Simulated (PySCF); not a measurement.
HO, charge +1, triplet, geometry from GFN2-xTB (a state made from the parent by changing its charge; the spin is typed, not shown lowest); PBE/def2-SVP, IEF-PCM(dimethylsulfoxide) run with PySCF.

Input for PySCF:
```python
from pyscf import gto, scf, dft, solvent

mol = gto.Mole()
mol.atom = '''
    O    -0.00000000   -0.00000000   -0.11663637
    H     0.00000000    0.00000000    0.93309097
'''
mol.basis = 'def2-svp'
mol.charge = 1
mol.spin = 2
mol.verbose = 3
mol.build()

mf = dft.UKS(mol)
mf.xc = 'pbe'
mf = mf.PCM()
mf.with_solvent.method = 'IEF-PCM'
mf.with_solvent.eps = 46.826
mf.with_solvent.lebedev_order = 11
mf.kernel()
mf.analyze()
```

What the program printed (banner, timings and long lists left out):

```
WARN: PCM is an experimental feature. It is still in testing.
Features and APIs may be changed in the future.

converged SCF energy = -75.253912104856  <S^2> = 2.0042148  2S+1 = 3.0028086
**** MO energy ****
                             alpha | beta                alpha | beta
MO #1   energy= -19.1552536764978  | -19.1031532846402  occ= 1 | 1
MO #2   energy= -1.1625406307785   | -1.03487093409349  occ= 1 | 1
MO #3   energy= -0.631287090314319 | -0.582430273803538 occ= 1 | 1
MO #4   energy= -0.599023514105399 | -0.419646575366743 occ= 1 | 0
MO #5   energy= -0.599023514105389 | -0.41964657536674  occ= 1 | 0
MO #6   energy= -0.061508632649232 | -0.0424000898596466 occ= 0 | 0
MO #7   energy= 0.372216244865715  | 0.381453947276546  occ= 0 | 0
MO #8   energy= 0.621003995886399  | 0.701277248095127  occ= 0 | 0
MO #9   energy= 0.621003995886402  | 0.726829840532192  occ= 0 | 0
MO #10  energy= 0.650872076999204  | 0.726829840532194  occ= 0 | 0
MO #11  energy= 0.835349277138508  | 0.891401214747     occ= 0 | 0
MO #12  energy= 1.20569123691522   | 1.21915036213068   occ= 0 | 0
MO #13  energy= 1.20569123691523   | 1.21915036213068   occ= 0 | 0

To work with the spin densities directly, `use mulliken_meta_spin()` only printing them here.

 ** Mulliken spin pop alpha/beta on meta-lowdin orthogonal AOs **
 ** Mulliken Spin Density (per atom)  **
spin density of  0 O =      2.04554
spin density of  1 H =     -0.04554
 ** Mulliken pop alpha/beta on meta-lowdin orthogonal AOs **
 ** Mulliken atomic charges   ( Nelec_alpha | Nelec_beta ) **
charge of  0O =      0.50160  (     4.77197      2.72643 )
charge of  1H =      0.49840  (     0.22803      0.27357 )

WARN: System has nonzero charge 1; the dipole moment is origin-dependent.
Location of origin: [0. 0. 0.]

Dipole moment(X, Y, Z, Debye):  0.00000,  0.00000,  2.23579
```
